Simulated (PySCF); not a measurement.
How methods differ on the excitation energy of Cm

Cm [Rn] 5f7 6d1 7s2 (9D) → Cm [Rn] 5f8 6d1 7s1 (high-spin determinant), as a difference of total energies. Calculation: PySCF 2.14, in cc-pVDZ-X2C (9s8p6d4f1g, 100 functions); the spin-free X2C one-electron Hamiltonian (Gaussian nucleus). Correlated levels: valence: [Xe] 4f14 5d10 frozen. The calculations carry no spin-orbit coupling.

| method | excitation energy (eV) |
| --- | --- |
| UHF | 4.261 |
| MP2 (valence) | 2.666 |
| SCS-MP2 (valence) | 2.757 |
| CCSD (valence) | 3.172 |
| CCSD(T) (valence) | 3.096 |

Q: How much does correlation contribute at CCSD(T) (valence)?

A: 3.096 − (4.261) = -1.165 eV, measured against UHF.

A first-order spin-orbit estimate (lowest level to lowest level, LS coupling) adds -0.033 eV.

One determinant can mix LS terms or lose the atom's symmetry, so its energy needn't be that of a pure term.
